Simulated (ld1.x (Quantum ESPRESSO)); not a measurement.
Scattering properties, PAW potential for gold

```
Element                 : Au
Generator               : ld1.x (Quantum ESPRESSO) 7.5
Type                    : PAW
Functional              : Wu–Cohen
Relativity              : scalar-relativistic
Frozen core             : [Xe] 4f14
Valence charge          : 11
Reference configuration : 5d10 6s1 6p0
Partial waves           : 6s (bound): rcut 2.05, rcutus 2.15 bohr; 6s channel at 1.1 Ry: rcut 2.05, rcutus 2.15 bohr; 6p (bound, empty): rcut 3.95, rcutus 4.15 bohr; 6p channel at 1.1 Ry: rcut 3.95, rcutus 4.15 bohr; 5d (bound): rcut 2.45, rcutus 2.65 bohr; 5d channel at 1.55 Ry: rcut 2.45, rcutus 2.65 bohr
Local potential         : all-electron potential smoothed inside 2.20 bohr (lloc = -2)
Core correction         : Bessel-smoothed model core inside 1.50 bohr
Augmentation charge     : BESSEL, radius 2.20 bohr
```

The phase is arctan(r·u′/u) with u = r·R(r), unwrapped; energies in Ry, scanned from -3 to 5 Ry. A pole is an energy at which the radial function vanishes at the test radius. The pseudo phase is shifted by a multiple of π to meet the all-electron one at the reference energy, and phase errors are pseudo minus all-electron; the curves can meet again beyond the range given. Levels narrower than the energy grid can be missing from the lists of poles.

For each channel, where are the poles, and over which energies does the pseudopotential scatter like the atom?

```json
{"channel": "s", "radius (bohr)": "4.48", "reference energy (Ry)": "-0.43", "poles, all-electron": "-0.29, 2.06", "poles, pseudo": "-0.29, 2.06, 4.13", "unbroken range about the reference energy with phases within 0.05 rad": "below 3.4", "phase error 1 Ry above the reference energy (rad)": "+0.000"}
{"channel": "p", "radius (bohr)": "4.48", "reference energy (Ry)": "-0.05", "poles, all-electron": "0.38, 2.91", "poles, pseudo": "0.38, 3.12, 4.55", "unbroken range about the reference energy with phases within 0.05 rad": "below 3.6", "phase error 1 Ry above the reference energy (rad)": "+0.000"}
{"channel": "d", "radius (bohr)": "4.48", "reference energy (Ry)": "-0.51", "poles, all-electron": "-0.49, 1.46, 4.39", "poles, pseudo": "-0.49, 1.46, 4.58", "unbroken range about the reference energy with phases within 0.05 rad": "below 2.6", "phase error 1 Ry above the reference energy (rad)": "+0.009"}
```

The ghost test of this file was not conclusive. Its overlap operator is not positive definite in a basis up to 400 Ry (lowest eigenvalue p -0.0031), so the file is unfit for use: the generalised eigenproblem breaks down once the basis is large enough, and its test numbers describe a broken file.

Phases in the s channel:

```tsv
E (Ry)	all-electron	pseudo
-3.00	1.437	1.437
-2.76	1.431	1.431
-2.52	1.423	1.423
-2.28	1.415	1.415
-2.04	1.404	1.404
-1.80	1.391	1.391
-1.56	1.374	1.374
-1.32	1.351	1.351
-1.08	1.313	1.313
-0.84	1.238	1.238
-0.60	0.906	0.906
-0.36	-1.446	-1.446
-0.12	-1.709	-1.709
0.12	-1.829	-1.829
0.36	-1.989	-1.989
0.60	-2.396	-2.396
0.84	-3.633	-3.633
1.08	-4.314	-4.314
1.32	-4.517	-4.517
1.56	-4.611	-4.611
1.80	-4.668	-4.668
2.04	-4.710	-4.710
2.28	-4.745	-4.746
2.52	-4.780	-4.781
2.76	-4.819	-4.821
3.00	-4.872	-4.877
3.24	-4.959	-4.977
3.48	-5.159	-5.265
3.72	-5.981	-6.830
3.96	-7.268	-7.633
4.20	-7.577	-8.022
4.44	-7.686	-10.638
4.68	-7.742	-10.832
4.92	-7.779	-10.894
```

Run time: the run behind this took 3.3 s of wall time on one thread (processor not recorded).
